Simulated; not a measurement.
Values are calculated unless marked as measured or tabulated.
Ra58+, configuration [Ar] 3d10 4s2 (the NIST ground configuration). Level of theory: scalar-relativistic Kohn-Sham, r2SCAN, spin-polarised, spherical densities, finite nucleus; meta-GGA in the generalised Kohn-Sham scheme; Fermi nuclear charge, rms radius 5.7211 fm (a radial shooting solver on a logarithmic mesh with Libxc functionals).

Normalised radial functions P(r) = r R(r), r in bohr:

| r | 3d | 4s |
|---|---|---|
| 0.0005693 | 0.0000 | 0.2011 |
| 0.0008095 | 0.0001 | 0.2573 |
| 0.001151 | 0.0001 | 0.3252 |
| 0.00165 | 0.0003 | 0.4058 |
| 0.002346 | 0.0008 | 0.4913 |
| 0.003336 | 0.0021 | 0.5725 |
| 0.004743 | 0.0054 | 0.6285 |
| 0.006744 | 0.0137 | 0.6240 |
| 0.009666 | 0.0346 | 0.5053 |
| 0.01374 | 0.0838 | 0.2270 |
| 0.01954 | 0.1950 | -0.2194 |
| 0.02779 | 0.4272 | -0.7198 |
| 0.03951 | 0.8586 | -0.9663 |
| 0.05618 | 1.5280 | -0.5551 |
| 0.08053 | 2.3143 | 0.5682 |
| 0.1145 | 2.7492 | 1.3801 |
| 0.1628 | 2.3737 | 0.5317 |
| 0.2315 | 1.3187 | -1.4898 |
| 0.3292 | 0.3949 | -2.1356 |
| 0.4718 | 0.0468 | -0.9440 |
| 0.6709 | 0.0017 | -0.1308 |
| 0.954 | 0.0000 | -0.0040 |

3d: eigenvalue -6370.9 eV, 0 radial nodes, <r> = 0.142 bohr, 90 % of the charge inside 0.218 bohr. 4s: eigenvalue -3944.9 eV, 3 radial nodes at r = 0.0167, 0.0682, 0.179 bohr, <r> = 0.305 bohr, 90 % of the charge inside 0.431 bohr.

Timing: the calculation behind this took 0.15 s of wall time on one thread (processor not recorded).
